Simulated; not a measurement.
Geometry optimisation, DFT PBEsol, scalar-relativistic, plane waves, PAW.

input.yaml

```yaml
crystal:
  lattice:
    - [11.518769, 0.0, 0.0]
    - [5.759385, 9.975547, 0.0]
    - [0.0, 0.0, 16.418765]
  atoms:
    - { symbol: H, position: [0.11111111, 0.11111111, 0.06090592] }
    - { symbol: H, position: [0.44444446, 0.11111111, 0.06090592] }
    - { symbol: H, position: [0.77777781, 0.11111111, 0.06090592] }
    - { symbol: H, position: [0.11111111, 0.44444444, 0.06090592] }
    - { symbol: H, position: [0.44444445, 0.44444444, 0.06090592] }
    - { symbol: H, position: [0.7777778, 0.44444444, 0.06090592] }
    - { symbol: H, position: [0.1111111, 0.77777778, 0.06090592] }
    - { symbol: H, position: [0.44444445, 0.77777778, 0.06090592] }
    - { symbol: H, position: [0.77777779, 0.77777778, 0.06090592] }
    - { symbol: Si, position: [0.11111111, 0.11111111, 0.1522648] }
    - { symbol: Si, position: [0.44444446, 0.11111111, 0.1522648] }
    - { symbol: Si, position: [0.77777781, 0.11111111, 0.1522648] }
    - { symbol: Si, position: [0.11111111, 0.44444444, 0.1522648] }
    - { symbol: Si, position: [0.44444445, 0.44444444, 0.1522648] }
    - { symbol: Si, position: [0.7777778, 0.44444444, 0.1522648] }
    - { symbol: Si, position: [0.1111111, 0.77777778, 0.1522648] }
    - { symbol: Si, position: [0.44444445, 0.77777778, 0.1522648] }
    - { symbol: Si, position: [0.77777779, 0.77777778, 0.1522648] }
    - { symbol: Si, position: [-0.11111112, 0.22222222, 0.2] }
    - { symbol: Si, position: [0.22222223, 0.22222222, 0.2] }
    - { symbol: Si, position: [0.55555557, 0.22222222, 0.2] }
    - { symbol: Si, position: [-0.11111113, 0.55555555, 0.2] }
    - { symbol: Si, position: [0.22222222, 0.55555555, 0.2] }
    - { symbol: Si, position: [0.55555557, 0.55555555, 0.2] }
    - { symbol: Si, position: [-0.11111114, 0.88888889, 0.2] }
    - { symbol: Si, position: [0.22222221, 0.88888889, 0.2] }
    - { symbol: Si, position: [0.55555556, 0.88888889, 0.2] }
    - { symbol: Si, position: [-0.11111112, 0.22222222, 0.34320559] }
    - { symbol: Si, position: [0.22222223, 0.22222222, 0.34320559] }
    - { symbol: Si, position: [0.55555557, 0.22222222, 0.34320559] }
    - { symbol: Si, position: [-0.11111113, 0.55555555, 0.34320559] }
    - { symbol: Si, position: [0.22222222, 0.55555555, 0.34320559] }
    - { symbol: Si, position: [0.55555557, 0.55555555, 0.34320559] }
    - { symbol: Si, position: [-0.11111114, 0.88888889, 0.34320559] }
    - { symbol: Si, position: [0.22222221, 0.88888889, 0.34320559] }
    - { symbol: Si, position: [0.55555556, 0.88888889, 0.34320559] }
    - { symbol: Si, position: [0.0, 0.0, 0.39094079] }
    - { symbol: Si, position: [0.33333335, 0.0, 0.39094079] }
    - { symbol: Si, position: [0.66666669, 0.0, 0.39094079] }
    - { symbol: Si, position: [-1.0e-08, 0.33333333, 0.39094079] }
    - { symbol: Si, position: [0.33333334, 0.33333333, 0.39094079] }
    - { symbol: Si, position: [0.66666669, 0.33333333, 0.39094079] }
    - { symbol: Si, position: [-1.0e-08, 0.66666667, 0.39094079] }
    - { symbol: Si, position: [0.33333333, 0.66666667, 0.39094079] }
    - { symbol: Si, position: [0.66666668, 0.66666667, 0.39094079] }
    - { symbol: B, position: [0.44444445, 0.77777778, 0.37205995], spin: 1.0 }
    - { symbol: H, position: [0.51851852, 0.96296296, 0.41956657] }
    - { symbol: H, position: [0.33440646, 0.79290761, 0.39511285] }
    - { symbol: H, position: [0.53935077, 0.66773862, 0.39511285] }
magnetization:
  spin_polarized: true
basis:
  ecutwfc: 420.0
kpoints:
  mp_grid: { grid: [1, 1, 1] }
hamiltonian:
  xc: pbesol
  pseudopotentials: { kind: paw, paw: { folder: soft_1 } }
scf:
  occupations: { method: gaussian, width: 0.02 }
  lower_state_search: "off"
relax:
  f_tol: 0.03
  max_steps: 60
  adjacent_minimum: "off"
  constraints:
    - { sites: [0, 1, 2, 3, 4, 5, 6, 7, 8, 9, 10, 11, 12, 13, 14, 15, 16, 17] }
output:
  write_density: true
  write_potential: true
  elf: true
  volumetric_format: npy
```

Launched with:

```bash
$ dft run input.yaml --threads 4 --pin off --max-ram 10240MiB --backend cpu --events-out ev --progress --plain --runs-dir out
```

Problem. Where does it end, and by what steps?

Solution. It converged. The force dipped under the threshold on the way, but the program's further checks kept it going. Limits of this set-up: coarse k mesh, thin slab, slab without dipole correction, no dispersion correction for a molecule that may bind weakly, PAW files made for another functional, a typed lattice constant that wasn't relaxed here. After 18 steps the energy has fallen by 8.901 eV; H47 moved furthest, 2.11 Å. Parted: Si33–H49 (1.48 → 2.86 Å), Si35–H48 (1.48 → 3.18 Å), Si36–H47 (1.46 → 3.19 Å), B46–H48 (1.25 → 2.88 Å). Joined: Si39–H47 (2.01 → 1.50 Å).

| step | energy less start (eV) | largest force component (eV/Å) | accepted |
| --- | --- | --- | --- |
| 0 | 0.0000 | 3.968 | yes |
| 1 | -2.6407 | 2.628 | yes |
| 2 | -4.0690 | 1.578 | yes |
| 3 | -4.9570 | 0.956 | yes |
| 4 | -5.7954 | 0.960 | yes |
| 5 | -6.5194 | 0.952 | yes |
| 6 | -7.0826 | 1.094 | yes |
| 7 | -7.5106 | 0.928 | yes |
| 8 | -7.8422 | 0.773 | yes |
| 9 | -8.0943 | 0.622 | yes |
| 10 | -8.3341 | 0.492 | yes |
| 11 | -8.5552 | 0.429 | yes |
| 12 | -8.7227 | 0.353 | yes |
| 13 | -8.8564 | 0.232 | yes |
| 14 | -8.8941 | 0.160 | yes |
| 15 | -8.8893 | 0.137 | no |
| 16 | -8.8987 | 0.121 | yes |
| 17 | -8.9009 | 0.024 | yes |
| 18 | -8.9009 | 0.024 | yes |

```xyz
49
Lattice="11.5188 0.0000 0.0000 5.7594 9.9755 0.0000 0.0000 0.0000 16.4188" Properties=species:S:1:pos:R:3
H 1.920 1.108 1.000
H 5.759 1.108 1.000
H 9.599 1.108 1.000
H 3.840 4.434 1.000
H 7.679 4.434 1.000
H 11.519 4.434 1.000
H 5.759 7.759 1.000
H 9.599 7.759 1.000
H 13.439 7.759 1.000
Si 1.920 1.108 2.500
Si 5.759 1.108 2.500
Si 9.599 1.108 2.500
Si 3.840 4.434 2.500
Si 7.679 4.434 2.500
Si 11.519 4.434 2.500
Si 5.759 7.759 2.500
Si 9.599 7.759 2.500
Si 13.439 7.759 2.500
Si -0.003 2.216 3.231
Si 3.839 2.211 3.275
Si 7.681 2.212 3.230
Si 1.917 5.544 3.256
Si 5.761 5.546 3.241
Si 9.602 5.545 3.215
Si 3.837 8.869 3.231
Si 7.684 8.871 3.224
Si 11.510 8.862 3.176
Si 0.030 2.232 5.574
Si 3.886 2.279 5.643
Si 7.706 2.212 5.567
Si 2.035 5.522 5.619
Si 5.835 5.591 5.577
Si 9.603 5.552 5.542
Si 3.830 8.895 5.565
Si 7.748 8.901 5.546
Si 11.484 8.932 5.475
Si 0.026 0.007 6.125
Si 3.789 0.011 6.564
Si 7.663 0.006 6.331
Si 1.939 3.322 6.296
Si 5.815 3.376 6.186
Si 9.624 3.329 6.179
Si 3.912 6.679 6.207
Si 7.785 6.732 6.329
Si 11.484 6.684 6.260
B 9.968 8.073 6.608
H 13.370 9.950 7.834
H 7.753 6.699 7.834
H 10.460 7.355 7.583
```

Whether the end is a true minimum wasn't checked by a vibrational analysis.

Run time: 4.6 min on 4 threads of Arm Neoverse V1, with other jobs on the host, peak memory 2 GiB.
